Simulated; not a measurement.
W(mesitylene)(CO)3 (C12H12O3W). Charge 0, multiplicity 1. Geometry PBE-D4/def2-SVP, basis def2-TZVP.

Cartesian coordinates in Å:
```
C 0.417 2.743 -1.268
C -0.136 1.435 -0.768
C -0.109 0.270 -1.609
C -0.627 -0.980 -1.146
C -0.593 -2.197 -2.031
C -1.252 -1.042 0.146
C -1.288 0.106 0.999
C -1.940 0.034 2.354
C -0.762 1.352 0.515
C 2.026 -1.922 0.077
C 1.389 -0.508 2.371
C 2.674 0.763 0.272
O 2.583 -2.919 -0.184
O 1.554 -0.630 3.524
O 3.631 1.423 0.129
W 0.983 -0.269 0.439
H 0.719 3.399 -0.429
H 1.301 2.583 -1.916
H -0.351 3.279 -1.865
H 0.363 0.329 -2.599
H -0.501 -3.125 -1.434
H 0.258 -2.156 -2.738
H -1.530 -2.265 -2.624
H -1.660 -1.997 0.505
H -1.904 -0.993 2.763
H -1.444 0.711 3.075
H -3.007 0.337 2.281
H -0.794 2.240 1.161
```

```tsv
run	HOMO (eV)	LUMO (eV)
A	-6.04	-1.40
B	-5.09	-2.24
C	-5.23	-2.13
D	-5.92	-1.45
```

In the def2 sets W takes a core potential; there is no spin–orbit coupling. Single mean-field runs in def2-TZVP are fitted with def2-universal-jkfit.

Q: The runs used PBE, PBE0, r2SCAN, r2SCAN0. Estimate which is which.

A: A r2SCAN0 (25 % exact exchange); B PBE (0 % exact exchange); C r2SCAN (0 % exact exchange); D PBE0 (25 % exact exchange). Exact exchange lowers occupied and raises empty levels; among semilocal functionals meta-GGAs tend to open the gap a little, and such runs are hard to tell apart. The gap grows from 2.85 eV (PBE) to 4.64 eV (r2SCAN0).

Run times: 4 timed runs behind this (inputs of 28 atoms) took 4.3 to 5.5 s of wall time each, on one NVIDIA H100 GPU, with 2 threads of AMD EPYC 7R13. For example: PBE-D4/def2-TZVP single point, 5.5 s. Launch command: `dft run in.yaml --threads 2 --pin off --events-out ev --progress --plain --max-ram 22528MiB --backend cuda --devices 0, --max-vram 18GiB`. The hosts and some GPUs were shared, and the program was a development build.
